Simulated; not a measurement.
C18H14OS2⁻, that is S-phenylthianthrenium hydroxide with one electron more. The state is a doublet with charge -1. Geometry PBE-D4/def2-SVP, that of the neutral singlet; atoms count from 1.

```xyz
35

O     2.114    2.008    0.607
H     2.653    1.847    1.409
C    -0.102    1.958   -3.653
C    -1.052    1.410   -2.776
C    -0.650    0.886   -1.539
C     0.706    0.934   -1.189
S     1.287    0.239    0.379
C     0.482   -1.523    0.020
C     0.376   -2.070   -1.271
C     0.167   -3.447   -1.452
C     0.061   -4.297   -0.341
C     0.162   -3.769    0.953
C     0.386   -2.389    1.122
S     0.597   -1.774    2.789
C    -0.235   -0.211    2.657
C    -1.148    0.168    3.662
C    -1.782    1.414    3.606
C    -1.511    2.294    2.543
C    -0.597    1.936    1.546
C     0.031    0.681    1.601
C     1.665    1.499   -2.042
C     1.252    1.999   -3.286
H    -0.421    2.362   -4.626
H    -2.116    1.386   -3.055
H    -1.383    0.436   -0.855
H     0.469   -1.422   -2.155
H     0.089   -3.856   -2.471
H    -0.108   -5.376   -0.478
H     0.061   -4.417    1.837
H    -1.356   -0.536    4.482
H    -2.493    1.700    4.395
H    -1.998    3.280    2.501
H    -0.309    2.639    0.753
H     2.705    1.572   -1.702
H     1.997    2.437   -3.967
```

Single mean-field runs in def2-TZVP are fitted with def2-universal-jkfit. The highest occupied level of the charge -1 doublet lies above zero (up to 1.36 eV). Energy differences disagree on whether the electron is bound (positive means bound): -0.11 eV (vertical, against the charge 0 singlet, at PBE0-D4/def2-TZVP), but 0.18 eV at revPBE-D4/def2-TZVP.

Estimate the Mulliken populations of the heavy atoms from the PBE0/def2-TZVP orbitals of the program.


```csv
atom,charge (e),spin (α − β)
O1,-0.67,0.00
C3,-0.15,0.09
C4,-0.11,-0.03
C5,-0.24,0.16
C6,0.17,0.08
S7,0.22,0.10
C8,0.01,-0.01
C9,-0.22,0.06
C10,-0.19,0.04
C11,-0.09,-0.02
C12,-0.27,0.09
C13,0.08,0.02
S14,-0.15,0.00
C15,0.04,0.09
C16,-0.19,-0.05
C17,-0.17,0.17
C18,-0.13,0.03
C19,-0.16,0.03
C20,0.04,0.13
C21,-0.14,-0.03
C22,-0.16,0.10
```
Mulliken values depend strongly on the basis.

Where does the spin sit?

Summed by element: O 0.00, H -0.04, C 0.94, S 0.10, of 1 unpaired in all. Largest on single atoms: C17 0.17, C5 0.16, C20 0.13.

And the Mayer bond orders between heavy atoms (over 0.3)?

O1–S7 0.58 (1.97 Å); C3–C4 1.44 (1.40 Å); C3–C22 1.30 (1.40 Å); C4–C5 1.38 (1.40 Å); C5–C6 1.28 (1.40 Å); C6–S7 0.92 (1.81 Å); C6–C21 1.42 (1.40 Å); S7–C8 0.76 (1.97 Å); S7–C20 0.95 (1.81 Å); C8–C9 1.36 (1.41 Å); C8–C13 1.39 (1.41 Å); C9–C10 1.39 (1.40 Å); C10–C11 1.42 (1.40 Å); C11–C12 1.40 (1.40 Å); C12–C13 1.32 (1.41 Å); C13–S14 1.01 (1.79 Å); S14–C15 1.04 (1.77 Å); C15–C16 1.40 (1.41 Å); C15–C20 1.21 (1.41 Å); C16–C17 1.39 (1.40 Å); C17–C18 1.28 (1.41 Å); C18–C19 1.47 (1.40 Å); C19–C20 1.34 (1.40 Å); C21–C22 1.45 (1.40 Å).
